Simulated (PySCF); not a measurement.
H2Cl3NTi, triplet, geometry from GFN2-xTB (such geometries of metal compounds can be far from the true shape) (the multiplicity is a formal guess). Base run: DF-PBE0/6-31G* in PySCF.

PySCF was given this input:
```python
from pyscf import gto, scf, dft

mol = gto.M(
    atom='''
Ti   -0.077443   -0.276581   -0.065696
Cl    1.955966    0.211574   -0.707327
Cl    0.105829   -0.034612    2.116002
Cl   -1.247596    1.168313   -1.245647
N    -1.252335   -1.772572   -0.147701
H    -1.195158   -2.697770   -0.574794
H    -2.176118   -1.679129    0.282538
''',
    basis='6-31g*',
    charge=0,
    spin=2,
    verbose=4,
)

mf = dft.UKS(mol)
mf.xc = 'pbe0'
mf = mf.density_fit(auxbasis='def2-universal-jkfit')
mf.kernel()
```

Each row names what was changed in the base input (with any setting that the change needs).

```json
[
 {"change": "base", "ΔE vs base (eV)": "0.00", "<S^2>": "2.010", "SCF cycles": "18", "outcome": "converged"},
 {"change": "charge = 0; multiplicity = 5; reference = restricted open-shell", "ΔE vs base (eV)": "-", "<S^2>": "-", "SCF cycles": "50", "outcome": "not converged"},
 {"change": "charge = -1; multiplicity = 2", "ΔE vs base (eV)": "-4.46", "<S^2>": "0.754", "SCF cycles": "17", "outcome": "converged"},
 {"change": "reference = restricted open-shell", "ΔE vs base (eV)": "-", "<S^2>": "-", "SCF cycles": "50", "outcome": "not converged"},
 {"change": "charge = -1; multiplicity = 2; reference = restricted open-shell", "ΔE vs base (eV)": "-4.44", "<S^2>": "0.750", "SCF cycles": "14", "outcome": "converged"},
 {"change": "charge = 1; multiplicity = 2", "ΔE vs base (eV)": "7.77", "<S^2>": "0.775", "SCF cycles": "18", "outcome": "converged"},
 {"change": "charge = 2; multiplicity = 3", "ΔE vs base (eV)": "23.72", "<S^2>": "2.067", "SCF cycles": "24", "outcome": "converged"},
 {"change": "charge = 0; multiplicity = 7; reference = restricted open-shell", "ΔE vs base (eV)": "-", "<S^2>": "-", "SCF cycles": "50", "outcome": "not converged"},
 {"change": "charge = 1; multiplicity = 2; reference = restricted open-shell", "ΔE vs base (eV)": "-", "<S^2>": "-", "SCF cycles": "46", "outcome": "not converged"},
 {"change": "charge = 1; multiplicity = 4", "ΔE vs base (eV)": "10.40", "<S^2>": "3.765", "SCF cycles": "20", "outcome": "converged"},
 {"change": "charge = 0; multiplicity = 7", "ΔE vs base (eV)": "11.62", "<S^2>": "12.010", "SCF cycles": "44", "outcome": "converged"},
 {"change": "charge = 0; multiplicity = 5", "ΔE vs base (eV)": "4.64", "<S^2>": "6.008", "SCF cycles": "24", "outcome": "converged"},
 {"change": "charge = 0; multiplicity = 1", "ΔE vs base (eV)": "-2.16", "<S^2>": "0.000", "SCF cycles": "13", "outcome": "converged"}
]
```

Open shells are given as the SCF converged; they aren't shown to be the lowest states, and a large step between rows can be another state.

All states are at the same geometry, so the differences are vertical. Another spin state of an ion may lie lower. Anions depend strongly on diffuse functions, and one that lies above the neutral species isn't bound at this level. A row whose <S^2> is well above S(S+1) is a mixture of spin states.
